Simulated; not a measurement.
Species: At+. Configuration: [Hg] 6p4.

Method: scalar-relativistic Kohn-Sham, LDA (Slater exchange, Perdew-Wang correlation), spin-polarised, spherical densities, finite nucleus; open shells are filled with parallel spins first (spin-orbit coupling, left out, can overturn this in heavy ions); Fermi nuclear charge, rms radius 5.5391 fm; hard spherical wall at 12 bohr; computed with a radial shooting solver on a logarithmic mesh with Libxc functionals.

Energy parts (Ry):
total: -45695.2547
kinetic: 52151.6369
electron-nucleus: -114428.2166
Hartree: 17379.1042
exchange-correlation: -797.7792

Orbitals (lengths in bohr, moments of r in powers of bohr; <r^-3> diverges for s and p1/2; r(90%) holds 90 % of the orbital's charge):
[
 {"orbital": "1s up", "occ.": "1", "eigenvalue (Ry)": "-7040.628", "<r^-3>": "-", "r(90%)": "0.0281", "<r^2>": "0.0003257"},
 {"orbital": "1s down", "occ.": "1", "eigenvalue (Ry)": "-7040.625", "<r^-3>": "-", "r(90%)": "0.0281", "<r^2>": "0.0003257"},
 {"orbital": "2s up", "occ.": "1", "eigenvalue (Ry)": "-1277.179", "<r^-3>": "-", "r(90%)": "0.100", "<r^2>": "0.004916"},
 {"orbital": "2s down", "occ.": "1", "eigenvalue (Ry)": "-1277.178", "<r^-3>": "-", "r(90%)": "0.100", "<r^2>": "0.004916"},
 {"orbital": "2p up", "occ.": "3", "eigenvalue (Ry)": "-1087.298", "<r^-3>": "34150", "r(90%)": "0.0961", "<r^2>": "0.004238"},
 {"orbital": "2p down", "occ.": "3", "eigenvalue (Ry)": "-1087.295", "<r^-3>": "34150", "r(90%)": "0.0961", "<r^2>": "0.004238"},
 {"orbital": "3s up", "occ.": "1", "eigenvalue (Ry)": "-312.1046", "<r^-3>": "-", "r(90%)": "0.244", "<r^2>": "0.03156"},
 {"orbital": "3s down", "occ.": "1", "eigenvalue (Ry)": "-312.1027", "<r^-3>": "-", "r(90%)": "0.244", "<r^2>": "0.03156"},
 {"orbital": "3p up", "occ.": "3", "eigenvalue (Ry)": "-258.2081", "<r^-3>": "8029", "r(90%)": "0.252", "<r^2>": "0.03297"},
 {"orbital": "3p down", "occ.": "3", "eigenvalue (Ry)": "-258.2060", "<r^-3>": "8029", "r(90%)": "0.252", "<r^2>": "0.03297"},
 {"orbital": "3d up", "occ.": "5", "eigenvalue (Ry)": "-205.5239", "<r^-3>": "952.2", "r(90%)": "0.237", "<r^2>": "0.02733"},
 {"orbital": "3d down", "occ.": "5", "eigenvalue (Ry)": "-205.5219", "<r^-3>": "952.2", "r(90%)": "0.237", "<r^2>": "0.02733"},
 {"orbital": "4s up", "occ.": "1", "eigenvalue (Ry)": "-73.95049", "<r^-3>": "-", "r(90%)": "0.521", "<r^2>": "0.1491"},
 {"orbital": "4s down", "occ.": "1", "eigenvalue (Ry)": "-73.94741", "<r^-3>": "-", "r(90%)": "0.521", "<r^2>": "0.1491"},
 {"orbital": "4p up", "occ.": "3", "eigenvalue (Ry)": "-56.28631", "<r^-3>": "2019", "r(90%)": "0.562", "<r^2>": "0.1716"},
 {"orbital": "4p down", "occ.": "3", "eigenvalue (Ry)": "-56.28298", "<r^-3>": "2019", "r(90%)": "0.562", "<r^2>": "0.1716"},
 {"orbital": "4d up", "occ.": "5", "eigenvalue (Ry)": "-36.57112", "<r^-3>": "213.8", "r(90%)": "0.604", "<r^2>": "0.1906"},
 {"orbital": "4d down", "occ.": "5", "eigenvalue (Ry)": "-36.56746", "<r^-3>": "213.8", "r(90%)": "0.604", "<r^2>": "0.1906"},
 {"orbital": "4f up", "occ.": "7", "eigenvalue (Ry)": "-14.98635", "<r^-3>": "45.02", "r(90%)": "0.657", "<r^2>": "0.2072"},
 {"orbital": "4f down", "occ.": "7", "eigenvalue (Ry)": "-14.98238", "<r^-3>": "45.03", "r(90%)": "0.657", "<r^2>": "0.2071"},
 {"orbital": "5s up", "occ.": "1", "eigenvalue (Ry)": "-14.37490", "<r^-3>": "-", "r(90%)": "1.12", "<r^2>": "0.6952"},
 {"orbital": "5s down", "occ.": "1", "eigenvalue (Ry)": "-14.36652", "<r^-3>": "-", "r(90%)": "1.12", "<r^2>": "0.6950"},
 {"orbital": "5p up", "occ.": "3", "eigenvalue (Ry)": "-9.25742", "<r^-3>": "412.8", "r(90%)": "1.28", "<r^2>": "0.9012"},
 {"orbital": "5p down", "occ.": "3", "eigenvalue (Ry)": "-9.24780", "<r^-3>": "413.1", "r(90%)": "1.28", "<r^2>": "0.8998"},
 {"orbital": "5d up", "occ.": "5", "eigenvalue (Ry)": "-3.58726", "<r^-3>": "31.03", "r(90%)": "1.67", "<r^2>": "1.450"},
 {"orbital": "5d down", "occ.": "5", "eigenvalue (Ry)": "-3.56707", "<r^-3>": "31.26", "r(90%)": "1.66", "<r^2>": "1.437"},
 {"orbital": "6s up", "occ.": "1", "eigenvalue (Ry)": "-2.10115", "<r^-3>": "-", "r(90%)": "2.77", "<r^2>": "4.139"},
 {"orbital": "6s down", "occ.": "1", "eigenvalue (Ry)": "-2.02695", "<r^-3>": "-", "r(90%)": "2.76", "<r^2>": "4.113"},
 {"orbital": "6p up", "occ.": "3", "eigenvalue (Ry)": "-1.11490", "<r^-3>": "46.26", "r(90%)": "3.60", "<r^2>": "6.849"},
 {"orbital": "6p down", "occ.": "1", "eigenvalue (Ry)": "-1.03388", "<r^-3>": "46.01", "r(90%)": "3.66", "<r^2>": "6.997"},
 {"orbital": "7s up", "occ.": "0", "eigenvalue (Ry)": "-0.41267", "<r^-3>": "-", "r(90%)": "6.88", "<r^2>": "25.73"},
 {"orbital": "7s down", "occ.": "0", "eigenvalue (Ry)": "-0.38811", "<r^-3>": "-", "r(90%)": "7.08", "<r^2>": "27.20"},
 {"orbital": "6d up", "occ.": "0", "eigenvalue (Ry)": "-0.29305", "<r^-3>": "1.459", "r(90%)": "6.50", "<r^2>": "21.13"},
 {"orbital": "6d down", "occ.": "0", "eigenvalue (Ry)": "-0.25353", "<r^-3>": "1.157", "r(90%)": "6.95", "<r^2>": "23.99"},
 {"orbital": "5f up", "occ.": "0", "eigenvalue (Ry)": "-0.01607", "<r^-3>": "0.05868", "r(90%)": "8.97", "<r^2>": "42.41"},
 {"orbital": "5f down", "occ.": "0", "eigenvalue (Ry)": "-0.00157", "<r^-3>": "0.03773", "r(90%)": "9.19", "<r^2>": "46.70"}
]

The highest occupied level is 6p down at -14.067 eV. The electron density at the nucleus is 3.79e+06 e/bohr^3 (large components only). Spin moment in Bohr magnetons: 2. The pressure on the wall is 0.00000542 GPa. The density falls to 0.001 e/bohr^3 at r = 4.31 bohr.

Cost: the run behind this needed 0.31 s (wall time) on one thread (processor not recorded).
